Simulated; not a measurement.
Neutral flerovium, configuration [Rn] 5f14 6d10 7s2 7p2 (a chosen configuration; the ground configuration is not known). All-electron calculation, Dirac Kohn-Sham, BLYP, spin-unpolarised, spherical densities, finite nucleus; open shells fill j = l - 1/2 first; Fermi nuclear charge, rms radius 6.1 fm (estimated from 0.836 A^(1/3) + 0.57 fm). Program: a radial shooting solver on a logarithmic mesh with Libxc functionals.

Normalised radial functions P(r) = r R(r) (large component), r in bohr:

r,5f5/2,7s1/2
0.001404,0.0000,0.0682
0.001965,0.0000,0.0743
0.00275,0.0000,0.0768
0.003817,0.0000,0.0729
0.005342,0.0001,0.0589
0.007415,0.0003,0.0322
0.01038,0.0009,-0.0097
0.0144,0.0028,-0.0590
0.02016,0.0085,-0.0998
0.02798,0.0237,-0.1000
0.03916,0.0637,-0.0317
0.05479,0.1557,0.0863
0.07606,0.3276,0.1478
0.1064,0.5826,0.0364
0.1478,0.7841,-0.1643
0.2068,0.6620,-0.1403
0.287,0.0239,0.1666
0.4016,-0.8883,0.2317
0.5575,-1.3679,-0.1856
0.7802,-1.1301,-0.3904
1.092,-0.5720,0.0895
1.516,-0.1838,0.6602
2.121,-0.0334,0.7672
2.944,-0.0033,0.4991
4.12,-0.0001,0.1994
5.719,0.0000,0.0483
8.003,0.0000,0.0057
11.11,0.0000,0.0003
15.55,0.0000,0.0000

5f5/2: eigenvalue -98.114 eV, 1 radial node at r = 0.290 bohr, <r> = 0.667 bohr, 90 % of the charge inside 1.000 bohr. 7s1/2: eigenvalue -13.050 eV, 6 radial nodes at r = 0.00968, 0.0431, 0.113, 0.243, 0.492, 1.04 bohr, <r> = 2.22 bohr, 90 % of the charge inside 3.24 bohr.

Run time: the calculation behind this took 3.9 s (wall time) on one thread (processor not recorded).
